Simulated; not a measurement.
The numbers below are computed, except where a source is named.
U III, 90 electrons, occupied as [Rn] 5f3.75 7p0.25 (fractional occupations, a model configuration).

Level of theory: Dirac Kohn-Sham, PBE, spin-unpolarised, spherical densities, point nucleus; open shells are shared between the two j in proportion to 2j + 1 (a radial shooting solver on a logarithmic mesh with Libxc functionals).

Energy parts (hartree):
| part | energy |
|---|---|
| total | -28082.1871 |
| kinetic | 34466.5078 |
| electron-nucleus | -72508.0755 |
| Hartree | 10437.8880 |
| exchange-correlation | -478.5074 |

Orbitals (lengths in bohr, moments of r in powers of bohr; r(90%) holds 90 % of the orbital's charge):
orbital,occ.,eigenvalue (hartree),r(90%),<1/r>,small-component weight
1s1/2,2,-4257.264,0.0253,123.1,1.28e-01
2s1/2,2,-795.3522,0.0894,31.09,3.01e-02
2p1/2,2,-766.7204,0.0775,30.97,3.02e-02
2p3/2,4,-625.9743,0.0910,22.79,2.55e-02
3s1/2,2,-201.0327,0.217,11.30,1.03e-02
3p1/2,2,-188.0690,0.209,11.19,1.03e-02
3p3/2,4,-155.6376,0.235,9.030,8.89e-03
3d3/2,4,-135.2054,0.210,8.933,8.79e-03
3d5/2,6,-128.6299,0.217,8.498,8.44e-03
4s1/2,2,-51.50104,0.458,4.841,3.74e-03
4p1/2,2,-45.66935,0.462,4.725,3.64e-03
4p3/2,4,-37.21542,0.513,3.983,3.11e-03
4d3/2,4,-27.95617,0.521,3.802,2.90e-03
4d5/2,6,-26.40247,0.536,3.649,2.77e-03
4f5/2,6,-14.23660,0.546,3.382,2.43e-03
4f7/2,8,-13.83194,0.554,3.324,2.38e-03
5s1/2,2,-11.72799,0.943,2.144,1.20e-03
5p1/2,2,-9.47010,0.990,2.030,1.10e-03
5p3/2,4,-7.47512,1.10,1.755,9.22e-04
5d3/2,4,-4.18323,1.27,1.530,7.28e-04
5d5/2,6,-3.88866,1.31,1.473,6.88e-04
6s1/2,2,-2.17575,2.11,0.8966,2.86e-04
6p1/2,2,-1.53332,2.39,0.7909,2.26e-04
6p3/2,4,-1.21486,2.73,0.6785,1.74e-04
5f5/2,1.60714,-0.55266,2.45,0.9056,2.84e-04
7s1/2,0,-0.54176,5.11,0.3521,5.12e-05
5f7/2,2.14286,-0.52343,2.54,0.8790,2.70e-04
6d3/2,0,-0.52022,4.15,0.4584,7.86e-05
6d5/2,0,-0.49690,4.31,0.4390,7.24e-05
7p1/2,0.0833333,-0.40613,6.07,0.2953,3.67e-05
7p3/2,0.166667,-0.36109,6.70,0.2648,3.08e-05

The highest occupied level is 7p3/2 at -9.826 eV. The configuration is held as typed, so some empty levels lie below it. The density falls to 0.001 e/bohr^3 at r = 3.99 bohr.

The calculation behind this took 0.25 s of wall time on one thread (processor not recorded).
